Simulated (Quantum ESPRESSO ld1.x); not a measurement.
Q: The table gives one normalised radial function P(r) = r R(r) of Cf56+ in [Kr] 4d6 (r in bohr). All-electron calculation, scalar-relativistic Kohn-Sham, revPBE, spin-unpolarised, spherical densities, point nucleus. Program: ld1.x of Quantum ESPRESSO 7.5.

r,P
0.001044,0.0172
0.001177,0.0207
0.001327,0.0250
0.001496,0.0302
0.001687,0.0364
0.001887,0.0434
0.002127,0.0522
0.002398,0.0629
0.002704,0.0756
0.003049,0.0908
0.003438,0.1089
0.003876,0.1303
0.004335,0.1538
0.004888,0.1833
0.005511,0.2178
0.006214,0.2578
0.007006,0.3040
0.007899,0.3566
0.008907,0.4161
0.009962,0.4776
0.01123,0.5494
0.01266,0.6263
0.01428,0.7064
0.0161,0.7865
0.01815,0.8626
0.02047,0.9287
0.02289,0.9751
0.02581,1.0002
0.0291,0.9902
0.03281,0.9348
0.037,0.8245
0.04171,0.6520
0.04703,0.4149
0.0526,0.1393
0.05931,-0.2012
0.06687,-0.5636
0.0754,-0.9111
0.08501,-1.1968
0.09585,-1.3685
0.1081,-1.3774
0.1209,-1.2085
0.1363,-0.8293
0.1537,-0.2710
0.1733,0.4018
0.1953,1.0919
0.2203,1.6881
0.2483,2.0896
0.2778,2.2327
0.3132,2.1314
0.3531,1.8181
0.3981,1.3869
0.4489,0.9424
0.5061,0.5664
0.5707,0.2979
0.6383,0.1431
0.7197,0.0557
0.8114,0.0181
0.9149,0.0048

Which n and l does it have? It may be an empty orbital.

A: n = 4, l = 1: the number of nodes gives n - l - 1 = 2, the rise at small r (about r^(l+1), flatter next to the nucleus through relativity) gives l, and the extent must fit the shell. The curve is that of 4p. 4p: eigenvalue -3914.6 eV, 2 radial nodes at r = 0.0553, 0.162 bohr, <r> = 0.285 bohr, 90 % of the charge inside 0.408 bohr.

Timing: the run behind this took 0.78 s on one thread of Intel Xeon at 2.6 GHz. The host was shared, so the time is rough.
